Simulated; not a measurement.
Species: Sc+. Configuration: [Ar] 3d1 4s1. All-electron calculation, scalar-relativistic Kohn-Sham, PBEsol, spin-polarised, spherical densities, finite nucleus; open shells are filled with parallel spins first; Fermi nuclear charge, rms radius 3.5459 fm. Program: a radial shooting solver on a logarithmic mesh with Libxc functionals.

Unscreened Slater integrals over Kohn-Sham orbitals (hartree). They are taken over the spin-up orbitals.

integral      value
F0(4s,4s)   0.27264
F0(4s,3d)   0.33003
G2(4s,3d)  0.063974
F0(4s,3p)   0.34716
G1(4s,3p)  0.024248
F0(4s,3s)   0.34983
G0(4s,3s)  0.016658
F0(3d,3d)   0.54629
F2(3d,3d)   0.24465
F4(3d,3d)   0.15068
F0(3d,3p)   0.63744
F2(3d,3p)   0.28993
G1(3d,3p)   0.36070
G3(3d,3p)   0.21445
F0(3d,3s)   0.65708
G2(3d,3s)   0.26739
F0(3p,3p)   0.77316
F2(3p,3p)   0.38717
F0(3p,3s)   0.80332
G1(3p,3s)   0.53291
F0(3s,3s)   0.83725

Derived for the open shells (J is the average intra-shell exchange parameter used in DFT+U). 3d: Racah B = F2/49 - 5 F4/441 = 0.003284 hartree, C = 35 F4/441 = 0.01196 hartree, C/B = 3.64, F4/F2 = 0.616, J = (F2 + F4)/14 = 0.02824 hartree.

Cost: the run behind this took 0.15 s of wall time on one thread of Intel Xeon Platinum 8375C. The host was shared, so the time is rough.
